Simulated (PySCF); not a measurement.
Cartesian coordinates in Å; atom numbers follow the order of the lines, from 1:
```xyz
17

C     0.456    3.069   -0.090
C     0.058    1.986    0.296
Si   -0.518    0.325    0.847
C    -2.268    0.057    0.242
C    -2.654   -0.998   -0.484
C     0.653   -0.984    0.198
Ge    2.534   -0.724    0.689
H     0.815    4.027   -0.424
H    -0.499    0.332    2.343
H    -3.023    0.808    0.509
H    -3.690   -1.129   -0.814
H    -1.951   -1.782   -0.787
H     0.597   -1.007   -0.904
H     0.332   -1.972    0.568
H     2.664   -0.558    2.214
H     3.354   -1.954    0.253
H     3.095    0.527   -0.008
```

Geometry: PBE0-D3(BJ)/def2-SVP; GIAO absolute shieldings from PySCF, gas phase, non-relativistic, averaged over equivalent atoms.

At PBE0/pcSseg-1 (200 basis functions, 60 s wall time on 1 thread of an Arm Neoverse V1, shared host):
```csv
atoms,σ (ppm)
C5,40.9
C4,41.2
C1,79.2
C2,97.0
C6,197.5
Si3,397.5
Ge7,1551.2
H10,24.80
H11,24.91
H12,25.19
H9,26.67
H15/H16/H17,27.20
H8,28.89
H13,31.25
H14,31.35
```

**Question.** What do these become at CAM-B3LYP/pcSseg-1?

**Answer.** 
| atoms | σ at CAM-B3LYP/pcSseg-1 | change |
| --- | --- | --- |
| C5 | 37.1 | -3.8 |
| C4 | 35.5 | -5.7 |
| C1 | 76.5 | -2.7 |
| C2 | 93.2 | -3.8 |
| C6 | 195.4 | -2.1 |
| Si3 | 389.1 | -8.4 |
| Ge7 | 1541.6 | -9.6 |
| H10 | 24.94 | +0.14 |
| H11 | 25.08 | +0.17 |
| H12 | 25.32 | +0.13 |
| H9 | 26.90 | +0.23 |
| H15/H16/H17 | 27.31 | +0.11 |
| H8 | 29.01 | +0.12 |
| H13 | 31.38 | +0.13 |
| H14 | 31.48 | +0.13 |

The largest change is at Ge7 (germanium bonded to C, 3 H). Cost: 200 basis functions, 69 s wall time on 1 thread of an Arm Neoverse V1, shared host. The order of the carbon signals changes between the two levels.

Relativistic effects, spin–orbit coupling among them, are left out; they matter for Ge and for the light atoms bonded to it.
